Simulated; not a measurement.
Isoelectronic series with 45 electrons, all held in the configuration [Kr] 4d9, which need not be the ground one along the series. Method: scalar-relativistic Kohn-Sham, r2SCAN, spin-unpolarised, spherical densities, finite nucleus; meta-GGA in the generalised Kohn-Sham scheme; Fermi nuclear charge, rms radius of each element as measured or else 0.836 A^(1/3) + 0.57 fm; computed with a radial shooting solver on a logarithmic mesh with Libxc functionals. Total energies (hartree) and mean radii <r> (bohr) (* marks an orbital that is empty in some or all of the ions):

| ion | E (hartree) | 5s* | 4d | 4p | 4s | 3d |
|---|---|---|---|---|---|---|
| Ho22+ | -12424.1078 | 0.9231 | 0.5295 | 0.5140 | 0.4943 | 0.2071 |
| Yb25+ | -13787.4156 | 0.8487 | 0.4897 | 0.4789 | 0.4610 | 0.1952 |
| Ta28+ | -15233.6256 | 0.7853 | 0.4557 | 0.4482 | 0.4314 | 0.1846 |
| Os31+ | -16765.0792 | 0.7304 | 0.4261 | 0.4210 | 0.4051 | 0.1750 |
| Au34+ | -18384.4897 | 0.6823 | 0.4002 | 0.3968 | 0.3814 | 0.1664 |
| Pb37+ | -20094.7306 | 0.6398 | 0.3773 | 0.3752 | 0.3599 | 0.1585 |
| At40+ | -21899.2001 | 0.6017 | 0.3569 | 0.3556 | 0.3404 | 0.1513 |
| Ra43+ | -23801.1461 | 0.5675 | 0.3385 | 0.3378 | 0.3225 | 0.1447 |
| Pa46+ | -25805.7004 | 0.5365 | 0.3219 | 0.3217 | 0.3060 | 0.1387 |
| Pu49+ | -27916.0152 | 0.5082 | 0.3069 | 0.3068 | 0.2908 | 0.1331 |
| Bk52+ | -30139.8245 | 0.4822 | 0.2932 | 0.2932 | 0.2766 | 0.1279 |
| Fm55+ | -32480.8867 | 0.4582 | 0.2806 | 0.2806 | 0.2634 | 0.1230 |
| Lr58+ | -34946.9865 | 0.4360 | 0.2690 | 0.2689 | 0.2510 | 0.1185 |
| Sg61+ | -37546.6701 | 0.4152 | 0.2583 | 0.2580 | 0.2393 | 0.1143 |
| Mt64+ | -40288.1252 | 0.3958 | 0.2483 | 0.2479 | 0.2283 | 0.1104 |
| Cn67+ | -43182.4303 | 0.3776 | 0.2391 | 0.2385 | 0.2178 | 0.1067 |

Time and hardware: 16 timed runs behind this took 0.12 to 0.14 s of wall time each (median 0.13 s), on one thread (processor not recorded).
